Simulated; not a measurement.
Reactions of `C[Si](C)(C)[CH2][Ga]([Cl])[Cl]`.

Program: an electronic-structure code. Geometries: PBE0-D4/def2-TZVP. ΔE: electronic, gas phase. CCSD(T)/CBS adds triple-zeta CCSD(T) − MP2 to the extrapolated MP2 energy (def2 sets, frozen cores). This one scheme is used for every species, atoms too. For atomizations the MP2-based limit and the directly extrapolated one differ by several kJ/mol either way, and by 10 to 25 for some Ge, Se and Sn compounds, so smaller differences from it don't rank the levels. Functionals use def2-TZVPP. No spin–orbit coupling; open shells (•) take unrestricted orbitals. Spin–orbit coupling would lower the free atoms: a little for C, Cl, Si; clearly for Ga. Bonds to Ga, Ge, Se are less sure, by a few kJ/mol each and by 10 to 20 or more in all where they break to atoms, as the def2 sets lack core-valence functions. Scalar relativity is left out up to krypton. Each species was taken in one conformer, which may not be the lowest.

```csv
reaction,B2PLYP (kcal/mol),r2SCAN-D4 (kcal/mol),CCSD(T)/CBS(def2) (kcal/mol)
`C[Si](C)(C)[CH2][Ga]([Cl])[Cl]` + CH₃SH → `C[S][Ga]([Cl])[Cl]` + `C[Si](C)(C)C`,-17.3,-17.1,-15.2
`C[Si](C)(C)[CH2][Ga]([Cl])[Cl]` → 4 C• + 2 Cl• + Ga• + 11 H• + Si•,1655.8,1688.0,1681.4
`C[Si](C)(C)[CH2][Ga]([Cl])[Cl]` + CH₄ → `C[CH2][Ga]([Cl])[Cl]` + `C[SiH](C)C`,16.9,19.4,19.0
`C[Si](C)(C)[CH2][Ga]([Cl])[Cl]` + `C[SeH]` → `C[Se][Ga]([Cl])[Cl]` + `C[Si](C)(C)C`,-21.4,-20.9,-19.4
`C[Si](C)(C)[CH2][Ga]([Cl])[Cl]` + H–F → `C[Si](C)(C)[CH2][Ga]([F])[Cl]` + HCl,6.1,6.7,8.5
`C[Si](C)(C)[CH2][Ga]([Cl])[Cl]` + `C[O][GeH3]` → `C[O][GeH2][CH2][Si](C)(C)C` + `[Cl][GaH][Cl]`,3.9,3.7,3.9
`C[Si](C)(C)[CH2][Ga]([Cl])[Cl]` + H₂ → `[CH3][Ga]([Cl])[Cl]` + `C[SiH](C)C`,-3.7,0.0,0.4
`C[Si](C)(C)[CH2][Ga]([Cl])[Cl]` + `BNCC` → `BN(CC)[Si](C)(C)C` + `[CH3][Ga]([Cl])[Cl]`,-6.5,-6.2,-6.7
`C[Si](C)(C)[CH2][Ga]([Cl])[Cl]` + `BN[SiH2]C` → `BN([SiH2]C)[Si](C)(C)C` + `[CH3][Ga]([Cl])[Cl]`,-9.0,-9.2,-9.4
```

Largest T1 diagnostic: 0.013, for Ga•.

Wall-clock times of runs on species here (2 to 24 atoms): PBE0-D4/def2-TZVPP single point (21 runs), 0.05 to 8 s each on 2 to 6 threads, plus one NVIDIA H100 GPU for 6 of the runs; PBE0-D4/def2-TZVP vibrational analysis (15 runs), 0.15 s to 4.7 min each on 2 to 4 threads. They ran on various AMD EPYC, Arm Neoverse and Intel Xeon processors (where recorded). Some hosts and some GPUs were shared, so the times are rough. The program was a development build.
